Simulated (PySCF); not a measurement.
Compound: C2H9F3Si3.
Atom-mapped SMILES: `[F:1][C:2]([F:3])([F:4])[SiH2:5][CH:6]([SiH3:7])[SiH3:8]` (hydrogens: H9, H10 on Si5; H11 on C6; H12, H13, H14 on Si7; H15, H16, H17 on Si8)

Torsions of this conformer, `[F:1][C:2]([F:3])([F:4])[SiH2:5][CH:6]([SiH3:7])[SiH3:8]`: F1–C2–Si5–C6 -64°, C2–Si5–C6–Si7 51°.

The closed-shell ground state was solved at several levels (PySCF, density fitting, gas phase, non-relativistic). Geometry: PBE0-D3(BJ)/def2-SVP, one conformer, isolated molecule.

| level | basis functions | total energy (Eh) | HOMO (eV) | LUMO (eV) | gap (eV) | dipole (D) |
| --- | --- | --- | --- | --- | --- | --- |
| PBE0/def2-SVPD | 253 | -1248.3603 | -8.95 | -0.27 | 8.68 | 2.15 |
| PBE0/pcSseg-1 | 202 | -1248.8309 | -8.96 | -0.15 | 8.81 | 2.02 |

What might B3LYP/pcSseg-1 (202 basis functions) give for the same quantities?

Total energy -1249.6516 Eh, HOMO -8.74 eV, LUMO -0.30 eV, gap 8.44 eV, dipole 2.01 D.

Over all these levels, which gives the widest orbital gap and which the narrowest?

PBE0/pcSseg-1 (global hybrid, 25 % exact exchange) has the widest, 8.81 eV, and B3LYP/pcSseg-1 (global hybrid, 20 % exact exchange) the narrowest, 8.44 eV. The two share the basis. From the narrowest to the widest the HOMO moves by -0.22 eV and the LUMO by +0.15 eV.

How far do the dipole and the HOMO energy spread over the levels?

The dipole runs from 2.01 to 2.15 D (mean 2.06 D) and the HOMO from -8.96 to -8.74 eV.

Wall-clock times with 17 atoms in the input: B3LYP/pcSseg-1 NMR shielding, 58 s; PBE0/pcSseg-1 NMR shielding, 59 s; TDDFT PBE0/def2-SVPD, 12 min. They ran on one thread of Arm Neoverse N1. The times give a sense of scale, and aren't a controlled comparison. The hosts were shared, so the times are rough.
